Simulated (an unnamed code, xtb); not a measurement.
Highest harmonic wavenumber: GFN2-xTB against B3LYP (VWN5) for 6 species with O–H bonds (cm⁻¹; each level at its own relaxed geometries; xtb for GFN2-xTB; the unnamed code for the rest; where no basis is named, def2-TZVP; DFT functionals carry a dispersion term only where D3 is named).

```
species                                                     quantity  GFN2-xTB
------------------------------------------------------  ------------  --------
[GeH5O4]+ (SMILES [OH][Ge]([OH])([OH])[OH2+]), singlet  highest mode      3535
Si(OH)4 (SMILES O[Si](O)(O)O), singlet                  highest mode      3703
GaF(OH)2, singlet                                       highest mode      3559
Ge(OH)4 (SMILES [OH][Ge]([OH])([OH])[OH]), singlet      highest mode      3658
GeF3(OH), singlet                                       highest mode      3568
SiCl3(OH), singlet                                      highest mode      3627
```

Task: In which direction, and by how much, should these GFN2-xTB values differ from B3LYP (VWN5)?

Result: Over these rows GFN2-xTB lies above B3LYP (VWN5) in 0 and below it in 6. Mean signed difference -220.4 cm⁻¹ (median -235.3), mean absolute 220.4 cm⁻¹. Range: -269 (GaF(OH)2, singlet) to -167 (Si(OH)4 (SMILES O[Si](O)(O)O), singlet); nearest: Si(OH)4 (SMILES O[Si](O)(O)O), singlet.

```json
[
 {"species": "GaF(OH)2, singlet", "quantity": "highest mode", "GFN2-xTB": "3559", "PBE": "3722", "B3LYP (VWN5)": "3828", "GFN2-xTB − B3LYP (VWN5)": "-269"},
 {"species": "GeF3(OH), singlet", "quantity": "highest mode", "GFN2-xTB": "3568", "PBE": "3712", "B3LYP (VWN5)": "3816", "GFN2-xTB − B3LYP (VWN5)": "-248"},
 {"species": "[GeH5O4]+ (SMILES [OH][Ge]([OH])([OH])[OH2+]), singlet", "quantity": "highest mode", "GFN2-xTB": "3535", "PBE": "3681", "B3LYP (VWN5)": "3782", "GFN2-xTB − B3LYP (VWN5)": "-247"},
 {"species": "SiCl3(OH), singlet", "quantity": "highest mode", "GFN2-xTB": "3627", "PBE": "3749", "B3LYP (VWN5)": "3850", "GFN2-xTB − B3LYP (VWN5)": "-224"},
 {"species": "Ge(OH)4 (SMILES [OH][Ge]([OH])([OH])[OH]), singlet", "quantity": "highest mode", "GFN2-xTB": "3658", "PBE": "3720", "B3LYP (VWN5)": "3826", "GFN2-xTB − B3LYP (VWN5)": "-168"},
 {"species": "Si(OH)4 (SMILES O[Si](O)(O)O), singlet", "quantity": "highest mode", "GFN2-xTB": "3703", "PBE": "3768", "B3LYP (VWN5)": "3870", "GFN2-xTB − B3LYP (VWN5)": "-167"}
]
```

Modes are matched by rank, not by symmetry. B3LYP (VWN5) is itself an approximate functional, so these are differences between two approximations. How the rows were picked: each rests on the lowest structure that B3LYP (VWN5) found for a species, here main-group singlets alone with hydrogen on one element at most, and only if it has the bonds drawn (isomer and cluster sets apart). 7 such values of this class stand on points that pass the checks (modes over 15 cm⁻¹, clear bonding, no singlet with degenerate open orbitals and, where defined, T1 under 0.022 for singlets or 0.03 for open shells and <S²> within 0.1 of the pure value); species with a large T1 in CCSD(T) are not taken. For 6 of them GFN2-xTB reaches like points (same bonds, angles within 12°, torsions within 30°, angle sums at three-coordinate atoms within 8°) that pass too; the other 1 are left out, so the spread may be understated. All of them are shown. Differences are taken before rounding.
